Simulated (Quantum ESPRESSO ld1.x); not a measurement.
Rn LXII, configuration [Ar] 3d7. All-electron calculation, scalar-relativistic Kohn-Sham, LDA (Slater exchange, Perdew-Wang correlation), spin-polarised, spherical densities, point nucleus; open shells are filled with parallel spins first. Program: ld1.x of Quantum ESPRESSO 7.5.

Unscreened Slater integrals over Kohn-Sham orbitals (hartree). They are taken over the spin-up orbitals.

integral    value
F0(3d,3d)  6.3422
F2(3d,3d)  3.2698
F4(3d,3d)  2.1131
F0(3d,3p)  5.9049
F2(3d,3p)  2.8352
G1(3d,3p)  3.0389
G3(3d,3p)  2.0306
F0(3d,3s)  5.9276
G2(3d,3s)  2.4329
F0(3p,3p)  5.6555
F2(3p,3p)  2.8219
F0(3p,3s)  5.6640
G1(3p,3s)  3.6946
F0(3s,3s)  5.6850

Derived for the open shells (J is the average intra-shell exchange parameter used in DFT+U). 3d: Racah B = F2/49 - 5 F4/441 = 0.04277 hartree, C = 35 F4/441 = 0.1677 hartree, C/B = 3.92, F4/F2 = 0.646, J = (F2 + F4)/14 = 0.3845 hartree.

Run time: the calculation behind this took 0.79 s on one thread (processor not recorded).
